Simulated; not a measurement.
Q: Method: scalar-relativistic Kohn-Sham, LDA (Slater exchange, Perdew-Wang correlation), spin-unpolarised, spherical densities, finite nucleus; Fermi nuclear charge, rms radius of each element as measured or else 0.836 A^(1/3) + 0.57 fm; computed with a radial shooting solver on a logarithmic mesh with Libxc functionals. Response by self-consistent Sternheimer equations with the Hartree and adiabatic LDA kernel, the relativistic mass of each level held fixed and spin-orbit coupling left out. For heavy and open-shell atoms this level of theory can miss by tens of per cent. Rank Sm2+, Kr2+, Ac3+, Mn2+, Tl+ (NIST ground configurations) by static dipole polarisability, largest first.

A: Tl+ 19.33, Sm2+ 11.52, Ac3+ 10.02, Kr2+ 7.467, Mn2+ 4.569 bohr^3.

Time and hardware: 5 timed runs behind this took 0.74 to 2.3 s of wall time each (median 1.5 s), on one thread (processor not recorded).
